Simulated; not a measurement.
Computed with an electronic-structure code on PBE0-D4/def2-TZVP structures; ΔE is electronic, products minus reactants. CBS: MP2 limit from def2 TZ/QZ plus the TZ coupled-cluster correction, frozen cores. DFT in def2-TZVPP. B3LYP here is the variant with VWN-RPA as its local correlation; programs differ in this. One conformer a species, not always the lowest. Close contacts that the SMILES don't draw, and that count in the energies: H···Al 1.82 Å in `[AlH2][SiH2][O][AlH][SiH3]`.

`[AlH2][O][SiH2][AlH2]` + `[SiH3][SiH]1OC[SiH2]1` → `[AlH2][SiH2][O][AlH][SiH3]` + `C1O[SiH2][SiH2]1`  (redistribution)

Task: Is it downhill or uphill in electronic energy at CCSD(T)/CBS, and by how much? (Estimate.)

Result: Computed: Downhill: ΔE = -57.5 kJ/mol.

Task: What do these levels give: revPBE-D4, B3LYP-D4, ωB97X-V, ωB97M-V, B3LYP, CCSD(T)/def2-TZVPP? (Best estimate.)

Result: Computed: revPBE-D4 -72.4, B3LYP-D4 -41.6, ωB97X-V -53.4, ωB97M-V -59.9, B3LYP -29.5, CCSD(T)/def2-TZVPP -55.8 kJ/mol.

Task: What do rigid-rotor, harmonic-oscillator terms from PBE0-D4/def2-TZVP frequencies (298.15 K, 1 bar) make of the CCSD(T)/CBS value? (An estimate is asked.)

Result: Computed: ΔZPE = +11.8 kJ/mol, ΔH = -52.4 kJ/mol, ΔS = -83 J/(mol·K), ΔG = -27.6 kJ/mol. Modes under 50 cm⁻¹ make the entropy rough.

Largest T1 diagnostic among the species: 0.015.

Leaving LDA and LC-ωPBE aside and taking each functional with its dispersion term where it has one, the values, not all of them listed here, spread over 39.2 kJ/mol, from PBE-D4 to CAM-B3LYP-D4. LDA lies −31.7 kJ/mol from PBE without D4. The D4 term adds −12.2 kJ/mol with B3LYP and −5.9 kJ/mol with PBE0; it sums over pairs of atoms, weighted by their polarisabilities, and B3LYP, whose exchange is more repulsive, gets the larger term.

Wall times of runs on species here (10 to 13 atoms): revPBE-D4/def2-TZVPP single point (4 runs), 2 to 4 s each; LC-wPBE/def2-TZVPP single point (4 runs), 2.5 to 4.8 s each; CAM-B3LYP-D4/def2-TZVPP single point (4 runs), 3.4 to 7.5 s each; B97M-V/def2-TZVPP single point (4 runs), 6.5 to 17 s each; PBE0-D4/def2-TZVP relaxation (4 runs), 43 to 71 s each; CCSD(T)/def2-TZVPP single point (4 runs), 2.5 to 15 min each. They ran on 2 to 4 threads of Arm Neoverse V1 or Arm Neoverse V2 (where recorded). Some hosts were shared, and the program was a development build.
